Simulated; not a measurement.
Values are calculated unless marked as measured or tabulated.
All-electron atom: U+ in [Rn] 5f3 7s2 (the NIST ground configuration).

Code: a radial shooting solver on a logarithmic mesh with Libxc functionals. Model: scalar-relativistic Kohn-Sham, PBE, spin-polarised, spherical densities, finite nucleus; open shells are filled with parallel spins first (spin-orbit coupling, left out, can overturn this in heavy ions); Fermi nuclear charge, rms radius 5.8571 fm.

Energy parts (hartree):
| part | energy |
|---|---|
| total | -27961.2405 |
| kinetic | 32836.7442 |
| electron-nucleus | -70712.7117 |
| Hartree | 10386.1795 |
| exchange-correlation | -471.4525 |

Orbitals (lengths in bohr, moments of r in powers of bohr; <r^-3> diverges for s and p1/2):
orbital  occ.  eigenvalue (hartree)  <r^-3>
1s up       1             -4260.234       -
1s down     1             -4260.234       -
2s up       1             -796.8871       -
2s down     1             -796.8870       -
2p up       3             -662.6218   47490
2p down     3             -662.6217   47490
3s up       1             -201.4212       -
3s down     1             -201.4117       -
3p up       3             -164.1223   11520
3p down     3             -164.1125   11520
3d up       5             -131.6325    1281
3d down     5             -131.6249    1281
4s up       1             -51.52601       -
4s down     1             -51.51976       -
4p up       3             -39.33283    3027
4p down     3             -39.32768    3027
4d up       5             -27.02008   306.7
4d down     5             -27.01449   306.6
4f up       7             -13.97068   68.45
4f down     7             -13.96162   68.44
5s up       1             -11.66435       -
5s down     1             -11.63249       -
5p up       3              -7.90260   712.1
5p down     3              -7.85919   716.1
5d up       5              -3.93186   58.54
5d down     5              -3.87551   59.01
5f up       3              -0.41743   5.565
5f down     0              -0.35791   5.439
6s up       1              -2.05512       -
6s down     1              -1.99212       -
6p up       3              -1.14393   117.3
6p down     3              -1.09456   113.6
6d up       0              -0.33003   4.800
6d down     0              -0.30806   4.340
7s up       1              -0.36880       -
7s down     1              -0.35789       -
7p up       0              -0.21352   13.50
7p down     0              -0.20827   12.92

The highest occupied level is 7s down at -9.739 eV. The configuration is held as typed, so some empty levels lie below it. For comparison, the ionisation energy in NIST's Atomic Spectra Database is 11.6 eV (measured). In exact Kohn-Sham theory the highest level is minus the ionisation energy, but local and semilocal functionals leave it too shallow, through self-interaction and a potential that decays too fast; potentials with the right tail come closer.

The calculation behind this took 0.34 s on one thread (processor not recorded).
